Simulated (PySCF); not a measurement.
A series of derivatives of C1=C[O][GaH2-][O+]=C1

Parent skeleton `[CH:1]1=[CH:2][O:3][GaH2-:4][O+:5]=[CH:6]1`; one hydrogen on atom 4 is replaced by X. Hydrogens on one atom are averaged.

Calculated, not measured (PySCF): shieldings: GIAO PBE0/pcSseg-1, PBE0-D3(BJ)/def2-SVP structure. Isolated molecule, no relativistic terms, one averaged value for each set of equivalent atoms, one conformer.

δ = σ(ref) − σ, references computed at the same level: ¹³C (σref 184.41) and ¹H (σref 31.27) against TMS; H2O for ¹⁷O (σref 334.56); GaH4- for ⁷¹Ga (σref 1710.18).

Parent (X = H): C1 106.2, C2 189.5, O3 320.0, Ga4 191.0, O5 320.0, C6 189.5, H(C1) 5.28, H(C2) 8.09, H(Ga4) 4.81 ppm. Effects are Δδ = δ(X) − δ(H), positive for deshielding.

Problem. Give Δδ (ppm) for X = CH2OCH3, CH2F, CH=NH, OiPr, NMe2, cPr, CH2Cl.

Solution. 
```tsv
X	SMILES	C1	C2	O3	Ga4	O5	C6	H(C1)	H(C2)	H(Ga4)
CH2OCH3	CO[CH2][Ga@@H-]1[O]C=CC=[O+]1	+0.5	+0.3	-4.7	+17.8	-3.8	+0.3	-0.09	-0.02	-0.04
CH2F	F[CH2][Ga@@H-]1[O]C=CC=[O+]1	+0.4	+0.6	-3.9	+17.1	-4.9	+0.5	-0.01	+0.03	+0.00
CH=NH	[H]/N=[CH]/[Ga@@H-]1[O]C=CC=[O+]1	+0.6	+0.4	-3.4	-63.4	-3.4	+0.4	-0.01	-0.01	-0.07
OiPr	CC(C)[O][Ga@H-]1[O]C=CC=[O+]1	+0.9	+0.2	+11.2	-66.5	+4.8	+0.3	+0.13	+0.10	+0.12
NMe2	C[N](C)[Ga@H-]1[O]C=CC=[O+]1	+0.5	+0.3	+13.2	-37.7	+13.2	+0.3	+0.07	+0.15	-0.35
cPr	C1=C[O][Ga@@H-]([CH]2CC2)[O+]=C1	+0.1	+0.3	+15.1	+24.3	-4.7	+0.0	-0.12	+0.07	+0.03
CH2Cl	Cl[CH2][Ga@@H-]1[O]C=CC=[O+]1	+0.4	+0.4	+2.0	-10.2	+3.0	-0.2	+0.06	+0.05	-0.14
```

Problem. Which position responds most, and to which substituents?

Solution. Ga4: from -66.5 ppm with OiPr to +24.3 ppm with cPr.

Unscaled 17O shifts of doubly bonded oxygen tend to come out too high, by tens of ppm or more. Experimental scales use liquid or dissolved standards, which lie at an offset from isolated H2O (liquid H2O: subtract about 36 ppm).

Timing: 8 timed runs behind this (PBE0/pcSseg-1 NMR shielding; inputs of 11 to 21 atoms) took 22 s to 2.7 min of wall time each (median 96 s), on one thread of various Arm Neoverse and Intel Xeon processors (where recorded). Some hosts were shared with other jobs, which can slow a run.
